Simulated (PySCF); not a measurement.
Compound: C5H14AlP.
Geometry (PBE0-D3(BJ)/def2-SVP, Å), atoms numbered from 1 in this order:
```xyz
21
C5H14AlP angstrom
C     -0.777   -1.787   -0.958
P     -0.559   -0.232   -0.028
C     -1.732   -0.361    1.365
Al    -0.932    1.766   -1.410
C      1.073   -0.385    0.737
C      1.777    0.863    1.208
C      2.279    0.144    0.002
H     -0.640   -2.666   -0.311
H     -0.042   -1.816   -1.775
H     -1.785   -1.808   -1.397
H     -1.587    0.502    2.029
H     -2.760   -0.330    0.976
H     -1.581   -1.291    1.934
H      0.220    1.583   -2.519
H     -2.444    1.423   -1.846
H     -0.725    2.927   -0.313
H      1.211   -1.293    1.336
H      1.272    1.822    1.056
H      2.345    0.789    2.138
H      3.202   -0.436    0.082
H      2.115    0.610   -0.975
```

The closed-shell ground state was solved at several levels (PySCF, density fitting, gas phase, non-relativistic).

```tsv
level	basis functions	HOMO (eV)	LUMO (eV)	gap (eV)	dipole (D)
KT3/pcSseg-1	203	-6.23	-0.27	5.96	5.60
PBE0/def2-SVPD	260	-7.36	0.29	7.65	5.76
```

(1) What might PBE0/pcSseg-1 (203 basis functions) give for the same quantities?

(2) Over all these levels, which gives the widest orbital gap and which the narrowest?

(3) How far do the dipole and the HOMO energy spread over the levels?

Results:

(1) HOMO -7.41 eV, LUMO 0.63 eV, gap 8.04 eV, dipole 5.79 D.

(2) PBE0/pcSseg-1 (global hybrid, 25 % exact exchange) has the widest, 8.04 eV, and KT3/pcSseg-1 (GGA) the narrowest, 5.96 eV. The two share the basis. From the narrowest to the widest the HOMO moves by -1.18 eV and the LUMO by +0.90 eV.

(3) The dipole runs from 5.60 to 5.79 D (mean 5.72 D) and the HOMO from -7.41 to -6.23 eV.

One conformer stands for the species.

Wall times with 21 atoms in the input: KT3/pcSseg-1 NMR shielding, 43 s; PBE0/pcSseg-1 NMR shielding, 44 s; TDDFT PBE0/def2-SVPD, 8.1 min. They ran on one thread of Arm Neoverse V2. This isn't a like-for-like benchmark. The hosts were shared with other jobs, which can slow a run.
